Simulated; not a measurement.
Reactions of `OB(O)SC(F)(F)F`.

Isolated molecules relaxed with PBE0-D4/def2-TZVP; ΔE leaves out vibrations. CCSD(T)/CBS adds triple-zeta CCSD(T) − MP2 to the extrapolated MP2 energy (def2 sets, frozen cores). This one scheme is used for every species. Elements past krypton have def2 core potentials. For Se, Sn, Te outer-core shells are correlated without core-valence functions, which leaves a few kJ/mol of doubt a bond. Scalar relativity is left out up to krypton. Each species was taken in one conformer, which may not be the lowest.

Task: Order these by ΔE at CCSD(T)/CBS, lowest first. (Best estimate.)
A. `OB(O)SC(F)(F)F` + `OB(O)[TeH]` → `OB(O)[Te]C(F)(F)F` + `OB(O)S`
B. `OB(O)SC(F)(F)F` + `FC(F)(F)[SeH]` → `OB(O)[Se]C(F)(F)F` + `FC(F)(F)S`
C. `OB(O)SC(F)(F)F` + `[CH3][Al]([CH3])[OH]` → `[CH3][Al]([CH3])[O]B(O)O` + `FC(F)(F)S`
D. `OB(O)SC(F)(F)F` + `[OH][SnH3]` → `FC(F)(F)[O][SnH3]` + `OB(O)S`
E. `OB(O)SC(F)(F)F` + H₂ → `OBO` + `FC(F)(F)S`
F. `OB(O)SC(F)(F)F` + `CC[TeH]` → `CC[Te]B(O)O` + `FC(F)(F)S`

Result: C (-72.8 kJ/mol), D (-59.5 kJ/mol), A (-12.6 kJ/mol), B (+0.1 kJ/mol), F (+16.1 kJ/mol), E (+36.2 kJ/mol).

Largest T1 diagnostic: 0.014, for `[OH][SnH3]`.

Wall-clock times of runs on species here: PBE0-D4/def2-TZVP vibrational analysis (9 runs), 0.15 s to 4.7 min each. They ran on 2 to 4 threads of Arm Neoverse V1 or Arm Neoverse V2 (where recorded). Some shared hosts; development build.
